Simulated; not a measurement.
Species: the curium ion Cm27+. Configuration: [Xe] 4f14 5d1.

All-electron calculation, scalar-relativistic Kohn-Sham, LB94 model potential, spin-polarised, spherical densities, finite nucleus; open shells are filled with parallel spins first (spin-orbit coupling, left out, can overturn this in heavy ions); Fermi nuclear charge, rms radius 5.8153 fm. Program: a radial shooting solver on a logarithmic mesh with Libxc functionals.

Energy parts (Ry):
| part | energy |
|---|---|
| kinetic | 74246.5648 |
| electron-nucleus | -154175.5680 |
| Hartree | 19071.0422 |
(The LB94 potential has no energy functional, so no total or exchange-correlation energy is given.)

Orbitals (lengths in bohr, moments of r in powers of bohr; r(max) is where P^2 peaks):
| orbital | occ. | eigenvalue (Ry) | r(max) |
|---|---|---|---|
| 1s up | 1 | -9542.256 | 0.007503 |
| 1s down | 1 | -9542.257 | 0.007503 |
| 2s up | 1 | -1859.758 | 0.04514 |
| 2s down | 1 | -1859.751 | 0.04514 |
| 2p up | 3 | -1532.132 | 0.03905 |
| 2p down | 3 | -1532.126 | 0.03905 |
| 3s up | 1 | -516.1740 | 0.1281 |
| 3s down | 1 | -516.1641 | 0.1281 |
| 3p up | 3 | -426.0980 | 0.1319 |
| 3p down | 3 | -426.0886 | 0.1319 |
| 3d up | 5 | -352.9104 | 0.1080 |
| 3d down | 5 | -352.8935 | 0.1080 |
| 4s up | 1 | -172.9436 | 0.2841 |
| 4s down | 1 | -172.9233 | 0.2841 |
| 4p up | 3 | -143.4716 | 0.3055 |
| 4p down | 3 | -143.4585 | 0.3055 |
| 4d up | 5 | -115.5491 | 0.3076 |
| 4d down | 5 | -115.5401 | 0.3076 |
| 4f up | 7 | -86.74016 | 0.2630 |
| 4f down | 7 | -86.73411 | 0.2630 |
| 5s up | 1 | -76.33718 | 0.5693 |
| 5s down | 1 | -76.34850 | 0.5691 |
| 5p up | 3 | -65.96608 | 0.6255 |
| 5p down | 3 | -65.95850 | 0.6251 |
| 5d up | 1 | -55.33968 | 0.6772 |
| 5d down | 0 | -55.31729 | 0.6766 |
| 6s up | 0 | -43.67278 | 1.014 |
| 6s down | 0 | -43.63783 | 1.014 |
| 6p up | 0 | -38.99204 | 1.107 |
| 6p down | 0 | -38.96778 | 1.107 |

The highest occupied level is 5d up at -752.93 eV. Summed over all electrons, <r^2> = 8.267 bohr^2, which gives a Langevin (diamagnetic) susceptibility term of -6.55 x 10^-6 cm^3/mol. The density falls to 0.001 e/bohr^3 at r = 1.50 bohr. The electron density at the nucleus is 9.666e+06 e/bohr^3 (large components only). For comparison, the ionisation energy in NIST's Atomic Spectra Database is 755 eV (theoretical). In exact Kohn-Sham theory the highest level is minus the ionisation energy, but local and semilocal functionals leave it too shallow, through self-interaction and a potential that decays too fast; potentials with the right tail come closer. Spin moment in Bohr magnetons: 1.

Cost: the calculation behind this took 0.26 s of wall time on one thread (processor not recorded).
